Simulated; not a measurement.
Cost and result for the atomization energy of C$_{2}$H$_{5}$FGa$_{2}$, SMILES `C=[C]([GaH2])[GaH][F]` (10 atoms, 9 bonds).

| atom | x (Å) | y (Å) | z (Å) |
| --- | --- | --- | --- |
| C1 | -0.608 | 0.965 | 0.887 |
| C2 | -0.077 | 0.042 | 0.067 |
| Ga3 | -1.119 | -1.581 | -0.268 |
| Ga4 | 1.670 | 0.469 | -0.670 |
| F5 | 2.262 | 2.041 | -0.112 |
| H6 | -1.585 | 0.830 | 1.358 |
| H7 | -0.102 | 1.899 | 1.132 |
| H8 | -0.578 | -2.712 | -1.212 |
| H9 | -2.513 | -1.691 | 0.450 |
| H10 | 2.651 | -0.262 | -1.632 |

Total charge 0; spin multiplicity 1. Correlated methods include outer-core shells of Ga, which these sets cover unevenly. Scalar relativity is left out up to krypton. All single points use the PBE0-D4/def2-TZVP geometry. It is one conformer, not always the lowest. Program: an electronic-structure code. Hardware: A = 2 threads of an AMD EPYC 7R13 on a shared host; B = 2 threads of an AMD EPYC 7R13 on a shared host and a share of an NVIDIA H100 80 GB. Times are those of one run each, without the atoms' runs, and a repeat can differ threefold. Electronic energies, without spin–orbit coupling; frozen cores. CCSD(T)/CBS adds CCSD(T) − MP2 in def2-TZVPP to the MP2 limit, and its time is that of the two runs behind it. T1 = 0.014. With those shells the extrapolation isn't a true limit. HSE06 is the plane-wave form, built on full-range PBE exchange.

CCSD(T)/CBS is a level of theory with its own doubt, some kJ/mol a heavy atom from the limit and from the frozen cores, so smaller differences don't rank the functionals.

```json
{"level": "LDA (SPW92)/def2-TZVPP [A]", "functions": "259", "wall time": "2.3 s", "atomization (kJ/mol)": "3757.7", "difference from CCSD(T)/CBS": "456.6", "per bond": "50.7"}
{"level": "CCSD(T)/def2-SVP [B]", "functions": "131", "wall time": "2.7 s", "atomization (kJ/mol)": "3140.5", "difference from CCSD(T)/CBS": "-160.6", "per bond": "-17.8"}
{"level": "PBE-D4/def2-TZVPP (with forces) [A]", "functions": "259", "wall time": "4 s", "atomization (kJ/mol)": "3327.2", "difference from CCSD(T)/CBS": "26.1", "per bond": "2.9"}
{"level": "CCSD(T)/def2-TZVPP [B]", "functions": "259", "wall time": "6 s", "atomization (kJ/mol)": "3239.9", "difference from CCSD(T)/CBS": "-61.2", "per bond": "-6.8"}
{"level": "PBE0-D4/def2-TZVPP [A]", "functions": "259", "wall time": "6.5 s", "atomization (kJ/mol)": "3274.9", "difference from CCSD(T)/CBS": "-26.2", "per bond": "-2.9"}
{"level": "HSE06-D4/def2-TZVPP [A]", "functions": "259", "wall time": "7 s", "atomization (kJ/mol)": "3276.5", "difference from CCSD(T)/CBS": "-24.6", "per bond": "-2.7"}
{"level": "BHLYP-D4/def2-TZVPP [A]", "functions": "259", "wall time": "7 s", "atomization (kJ/mol)": "3175.6", "difference from CCSD(T)/CBS": "-125.5", "per bond": "-13.9"}
{"level": "CAM-B3LYP-D4/def2-TZVPP [A]", "functions": "259", "wall time": "7.5 s", "atomization (kJ/mol)": "3287.0", "difference from CCSD(T)/CBS": "-14.1", "per bond": "-1.6"}
{"level": "MP2/def2-QZVPP [B]", "functions": "499", "wall time": "9.5 s", "atomization (kJ/mol)": "3340.9", "difference from CCSD(T)/CBS": "39.8", "per bond": "4.4"}
{"level": "B2PLYP/def2-TZVPP [A]", "functions": "259", "wall time": "13 s", "atomization (kJ/mol)": "3244.6", "difference from CCSD(T)/CBS": "-56.5", "per bond": "-6.3"}
{"level": "B97M-V/def2-TZVPP [A]", "functions": "259", "wall time": "16 s", "atomization (kJ/mol)": "3303.9", "difference from CCSD(T)/CBS": "2.8", "per bond": "0.3"}
{"level": "CCSD(T)/CBS(def2)", "functions": "–", "wall time": "16 s", "atomization (kJ/mol)": "3301.1", "difference from CCSD(T)/CBS": "0.0", "per bond": "0.0"}
{"level": "ωB97M-V/def2-TZVPP (with forces) [A]", "functions": "259", "wall time": "22 s", "atomization (kJ/mol)": "3275.1", "difference from CCSD(T)/CBS": "-26.0", "per bond": "-2.9"}
```

In def2-TZVPP, CCSD(T) changes the Hartree–Fock value by +838.5 kJ/mol (the triples alone add +54.5 kJ/mol) and MP2 changes it by +903.0 kJ/mol; breaking electron pairs costs correlation energy, which Hartree–Fock lacks. From r2SCAN to r2SCAN0 (25 % exact exchange), in def2-TZVPP and without D4, the atomization energy moves by −57.3 kJ/mol: exact exchange takes away binding that semilocal exchange gives to molecules. At CCSD(T), def2-SVP lies −160.6 kJ/mol from the extrapolated value and def2-TZVPP −61.3 kJ/mol: correlation converges slowly with the basis, and small sets miss more of it in the bonded molecule than in its fragments.
